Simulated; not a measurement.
Reactions of C3H8BCl, SMILES `CC(C)BCl`.

Program: an electronic-structure code. Geometries: PBE0-D4/def2-TZVP. ΔE: electronic, gas phase. CBS: MP2 limit from def2 TZ/QZ plus the TZ coupled-cluster correction, frozen cores. This one scheme is used for every species. For Ge outer-core shells are correlated without core-valence functions, which leaves a few kJ/mol of doubt a bond. Scalar relativity is left out up to krypton. Each species was taken in one conformer, which may not be the lowest.

(1) Order these by ΔE at CCSD(T)/CBS, lowest first. (Estimate.)
A. `CC(C)BCl` + H₂S → `CC(C)BS` + HCl
B. `CC(C)BCl` + `CBF` → `CB(F)BCl` + `CCC`
C. `CC(C)BCl` + `[AlH2][CH2]OCS` → `SCOBCl` + `CC(C)[CH2][AlH2]`
D. `CC(C)BCl` + H₂O → `CC(C)BO` + HCl
E. `CC(C)BCl` + CH₄ → `CBC(C)C` + HCl
F. `CC(C)BCl` + `C=CC` → `C/C=C\BCl` + `CCC`
G. `CC(C)BCl` + NH₃ → `NBCl` + `CCC`
H. `CC(C)BCl` + `CC(C)[O][Ge][OH]` → `CC(C)[O][Ge][O]C(C)C` + `BCl`

Largest T1 diagnostic: 0.014, for `CC(C)[O][Ge][OH]`.

## Answers

(1) C (-44.1 kcal/mol), G (-31.5 kcal/mol), D (-8.5 kcal/mol), F (-6.1 kcal/mol), A (+1.1 kcal/mol), B (+7.3 kcal/mol), H (+15.3 kcal/mol), E (+24.9 kcal/mol).

Wall times of runs on species here: PBE0-D4/def2-TZVP vibrational analysis (16 runs), 0.8 s to 8.3 min each. They ran on 2 to 4 threads of AMD EPYC 7R13 or Arm Neoverse V1 (where recorded), plus one NVIDIA H100 GPU for one of the runs. Some shared hosts and GPUs; development build.
